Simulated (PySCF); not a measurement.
Precursor series Hf OH-OCH3. Isolated molecules, 0 K electronic values unless said otherwise. One relaxed conformer stands for each flexible species; it need not be the lowest.

The charge on the central atom (Mulliken) from two functionals at the same geometries (BP86-D3(BJ)/def2-SVP), both in PySCF: PBE-D3(BJ)/def2-TZVP and TPSSh-D3(BJ)/def2-TZVP. 

```
species                                        TPSSh-D3(BJ)/def2-TZVP (e)
---------------------------------------------  --------------------------
1 of 4 OH replaced by OCH3 ([Hf(OH)3(OCH3)])                         1.61
2 of 4 OH replaced by OCH3 ([Hf(OH)2(OCH3)2])                        1.57
3 of 4 OH replaced by OCH3 ([Hf(OH)(OCH3)3])                         1.54
4 of 4 OH replaced by OCH3 ([Hf(OCH3)4])                             1.50
```

What does PBE-D3(BJ)/def2-TZVP give for each?


- 1 of 4 OH replaced by OCH3 ([Hf(OH)3(OCH3)]): 1.39
- 2 of 4 OH replaced by OCH3 ([Hf(OH)2(OCH3)2]): 1.34
- 3 of 4 OH replaced by OCH3 ([Hf(OH)(OCH3)3]): 1.30
- 4 of 4 OH replaced by OCH3 ([Hf(OCH3)4]): 1.25
Over these rows, drawn at random from the members with no instability flagged (it was tested for open shells, ions and some series alone), PBE minus TPSSh-D3(BJ): mean -0.23 e, from -0.25 e to -0.22 e.
